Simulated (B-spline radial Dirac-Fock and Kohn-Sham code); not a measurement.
**X-ray lines that fill the 2s vacancy in Md³⁺**

System: mendelevium as Md³⁺, configuration [Rn] 5f10 6d2 (an excited configuration).

The run's input, task.json:

```json
{"items": [{
  "Z": 101,
  "q": 3,
  "cfg": [[1, 0, 2], [2, 0, 2], [2, 1, 6], [3, 0, 2], [3, 1, 6], [3, 2, 10], [4, 0, 2], [4, 1, 6], [4, 2, 10], [4, 3, 14], [5, 0, 2], [5, 1, 6], [5, 2, 10], [5, 3, 10], [6, 0, 2], [6, 1, 6], [6, 2, 2]],
  "A": 258,
  "rrms": 5.8921,
  "do": ["binding", "quiet", "decay"],
  "holes": ["K", "L1", "L2", "L3", "M1", "M2", "M3", "M4", "M5", "N1", "N2", "N3", "N4", "N5", "N6", "N7"]
}]}
```

Command: `python xray_run.py task.json out`

Calculated with a radial B-spline solver, using independent-particle rates on relativistic LDA orbitals of the hole state (multipoles up to L = 3, Coulomb Auger matrix elements, transition energies from Dirac-Fock).

```tsv
line	multipole	energy (eV)	width (meV)	share (%)
L1-L3	E1	7041.7	373	9.32
Lβ4 (L1-M2)	E1	21387.1	1460	36.4
Lβ3 (L1-M3)	E1	22833.4	958	23.9
L1-M4	E2	23504.5	82.2	2.05
L1-M5	E2	23777.2	121	3.03
Lγ2 (L1-N2)	E1	26569.8	404	10.1
Lγ3 (L1-N3)	E1	26967.5	323	8.07
L1-N4	E2	27286.4	15.0	0.374
L1-N5	E2	27356.6	24.2	0.604
L1-N7	E3	27797.2	0.460	0.0115
L1-O2	E1	28007.9	109	2.71
Lγ4 (L1-O3)	E1	28110.5	89.2	2.23
L1-O4	E2	28239.1	3.13	0.0780
L1-O5	E2	28254.6	5.12	0.128
L1-P2	E1	28368.3	20.9	0.522
L1-P3	E1	28387.3	15.9	0.396
```

The listed lines hold 100.0 % of the radiative rate. The radiative width is 4.01 eV in the length form and 4.04 eV in the velocity form; the two differ because the transition energies are not eigenvalue differences of the potential that gave the orbitals.
